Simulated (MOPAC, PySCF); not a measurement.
FH9O4, neutral singlet in the gas phase. 

Cartesian coordinates (Å):
```xyz
14

F     -0.7931    -0.1562    -1.5100
H     -0.2661    -0.7861    -0.9020
O      0.3282    -1.5359     0.1212
H      1.0217    -0.9564     0.5270
H     -0.4188    -1.5792     0.7443
O      2.0333     0.3673     0.9480
H      2.9771     0.3209     0.7675
H      1.6700     1.0750     0.3684
O     -2.3140    -0.9093     0.8018
H     -2.2270    -0.5154    -0.0796
H     -3.1167    -1.4395     0.7819
O      0.7539     2.0095    -0.8252
H      0.1400     1.3605    -1.2195
H      0.2114     2.7448    -0.5238
```
Charge 0, spin multiplicity 1.

All levels are single points at this geometry (B3LYP-D3(BJ)/def2-TZVP); Pople sets use spherical d functions. Orbital energies aren't observables, and empty levels follow the basis.

```json
[
 {"level": "B3LYP-D3(BJ)/def2-TZVP in PySCF", "HOMO (eV)": "-8.93", "LUMO (eV)": "0.08", "gap (eV)": "9.01", "dipole (D)": "1.28", "vertical IE, Delta-SCF (eV)": "11.20"},
 {"level": "PBE-D3(BJ)/def2-TZVP in PySCF", "HOMO (eV)": "-7.35", "LUMO (eV)": "-0.39", "gap (eV)": "6.96", "dipole (D)": "1.26", "vertical IE, Delta-SCF (eV)": "–"},
 {"level": "ωB97X-D3(BJ)/def2-TZVP in PySCF", "HOMO (eV)": "-11.88", "LUMO (eV)": "2.39", "gap (eV)": "14.27", "dipole (D)": "1.28", "vertical IE, Delta-SCF (eV)": "12.15"},
 {"level": "B3LYP/6-31G* in PySCF", "HOMO (eV)": "-8.27", "LUMO (eV)": "1.46", "gap (eV)": "9.72", "dipole (D)": "1.33", "vertical IE, Delta-SCF (eV)": "10.67"},
 {"level": "HF/6-31G* in PySCF", "HOMO (eV)": "-13.66", "LUMO (eV)": "5.46", "gap (eV)": "19.12", "dipole (D)": "1.39", "vertical IE, Delta-SCF (eV)": "10.76"},
 {"level": "AM1 in MOPAC", "HOMO (eV)": "-12.29", "LUMO (eV)": "3.46", "gap (eV)": "15.75", "dipole (D)": "1.07", "vertical IE, Delta-SCF (eV)": "–"},
 {"level": "PM3 in MOPAC", "HOMO (eV)": "-12.38", "LUMO (eV)": "2.77", "gap (eV)": "15.15", "dipole (D)": "1.08", "vertical IE, Delta-SCF (eV)": "–"},
 {"level": "PM6 in MOPAC", "HOMO (eV)": "-12.29", "LUMO (eV)": "2.64", "gap (eV)": "14.92", "dipole (D)": "1.31", "vertical IE, Delta-SCF (eV)": "–"},
 {"level": "PM7 in MOPAC", "HOMO (eV)": "-12.44", "LUMO (eV)": "2.67", "gap (eV)": "15.10", "dipole (D)": "1.36", "vertical IE, Delta-SCF (eV)": "–"}
]
```
